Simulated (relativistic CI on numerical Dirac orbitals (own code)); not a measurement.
Cn¹⁰⁺: sensitivity of the levels to the model

Base calculation: Dirac-Coulomb-Breit CI, KLI orbitals optimised for each configuration, model QED, unscaled Slater integrals.

Configurations in the expansion (outside the closed core [Xe] 4f14 5d10 5f14 6s2): 6p6 6d2, 6p6 6d 7s, 6p6 7s2, 6p6 6d 6f, 6p6 6d 7p, 6p6 7s 7p, 6p5 6d3, 6p6 6f2, 6p6 6f 7s, 6p6 6d 6g, 6p6 7p2, 6p6 5g2, 6p6 6d 7d, 6p6 5g 7s, 6p6 6f 7p. Double excitations out of closed p, d and f shells are left out; levels of such configurations are missing from the list, as are those of other unlisted configurations, and high levels can miss mixing partners.

The lowest level and the first level of each name with at least 55 % of one term (blank where a level has no safe partner in the second run):

| Level | Base (cm⁻¹) | Shift (cm⁻¹) |
| --- | --- | --- |
| 6p6 6d2 3F_2 | 0 | 0 |
| 6p6 6d2 3P_0 | 21954 | +70 |
| 6p6 6d2 3F_3 | 36368 | +695 |
| 6p6 6d2 1G_4 | 50224 | +775 |
| 6p6 6d2 3P_1 | 50759 | +705 |
| 6p6 6d2 3F_4 | 82393 | +1380 |
| 6p6 6d2 1S_0 | 113087 | +1414 |
| 6p6 6d 7s 3D_1 | 164210 | -149 |
| 6p6 6d 7s 3D_2 | 168628 | -118 |
| 6p6 6d 7s 3D_3 | 203924 | +578 |
| 6p6 6d 7s 1D_2 | 215052 | +563 |
| 6p6 6d 7p 3F°_2 | 277632 | -948 |
| 6p6 7s2 1S_0 | 339343 | -301 |
| 6p6 6d 7p 3P°_0 | 401217 | +242 |

At this charge energies of transitions that change n are usually good to better than 1 %, and those within a shell (Δn = 0) to a few per cent. Terms inside the open d or f shell come out 10 to 20 % too wide with unscaled integrals. Levels and lines within the n = 5 or 6 shells can be off by up to 10 % or somewhat more, and those that change n by about 2 %, since core polarisation is missing.

Task: One thing was changed in a second run, which moved the levels as shown. Which?
A. configuration mixing switched off
B. Breit term removed
C. QED terms removed

Result: B. Breit term removed. The Breit term mainly narrows fine-structure intervals, so removing it widens them.

LS names give the leading component of a level, which can be under half, so a name can repeat, a term be missing and a line seem to break the LS rules.

Timing: of two timed runs behind this, the shorter needed 2.8 s of wall time and the longer 3.4 s, on one thread of Arm Neoverse N1. The hosts were shared with other jobs, which can slow a run.
